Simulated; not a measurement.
Results of a calculation; reference values are marked as such.
Species: Es64+. Configuration: [Ar] 3d10 4s2 4p5. Code: a radial shooting solver on a logarithmic mesh with Libxc functionals. Model: Dirac Kohn-Sham, PBEsol, spin-unpolarised, spherical densities, point nucleus; open shells are shared between the two j in proportion to 2j + 1; speed of light set to 13703.6 atomic units (100 times the physical value, a model run).

Unscreened Slater integrals over Kohn-Sham orbitals (eV). Large and small components are both included.

| integral | value |
|---|---|
| F0(4p3/2,4p3/2) | 84.095 |
| F2(4p3/2,4p3/2) | 43.692 |
| F0(4p3/2,4p1/2) | 84.096 |
| G2(4p3/2,4p1/2) | 43.692 |
| F0(4p3/2,4s1/2) | 83.219 |
| G1(4p3/2,4s1/2) | 55.459 |
| F0(4p3/2,3d5/2) | 106.65 |
| F2(4p3/2,3d5/2) | 30.956 |
| G1(4p3/2,3d5/2) | 9.9405 |
| G3(4p3/2,3d5/2) | 10.101 |
| F0(4p1/2,4p1/2) | 84.096 |
| F0(4p1/2,4s1/2) | 83.220 |
| G1(4p1/2,4s1/2) | 55.459 |
| F0(4p1/2,3d5/2) | 106.65 |
| G3(4p1/2,3d5/2) | 10.101 |
| F0(4s1/2,4s1/2) | 82.448 |
| F0(4s1/2,3d5/2) | 104.37 |
| G2(4s1/2,3d5/2) | 9.2919 |
| F0(3d5/2,3d5/2) | 195.57 |
| F2(3d5/2,3d5/2) | 101.30 |
| F4(3d5/2,3d5/2) | 65.570 |

Run time: the calculation behind this took 0.1 s of wall time on one thread (processor not recorded).
